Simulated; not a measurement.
Basis-set extrapolation for C₄H₃NO₂, SMILES `O=C1C=CC(=O)N1` (PBE0-D4/def2-TZVP geometry, frozen core, the Gaussian-basis code of the program). Multiplicity 1, RHF reference.

|  | def2-TZVPP | def2-QZVPP |
| --- | --- | --- |
| HF | -357.552067 | -357.567427 |
| MP2 correlation | -1.256739 | -1.347356 |
| CCSD(T) correlation | -1.329734 | not run |

Energies in hartree. Use E(X) = E(∞) + A·exp(−7.88·√X) for Hartree–Fock and E(X) = E(∞) + B·X^(−2.97) for correlation, with X = 3 and 4, and add CCSD(T) minus MP2 of the smaller set to the MP2 limit.

Q: What is the CCSD(T) energy at the basis-set limit?

A: HF limit: -357.567427 + (-0.015360) × 0.13774 = -357.56954. MP2 limit: -1.347356 + (-0.090617) × 0.74074 = -1.41448. Higher-order term: -1.329734 − (-1.256739) = -0.07299. Total: -359.05701 hartree, 109.9 kcal/mol below CCSD(T)/def2-TZVPP.

Wall times of runs on this molecule (10 atoms): PBE0-D4/def2-TZVPP single point, 2.9 s; CCSD(T)/def2-TZVPP single point, 4.4 min. They ran on 4 threads of Arm Neoverse V2. The hosts were shared, and the program was a development build.
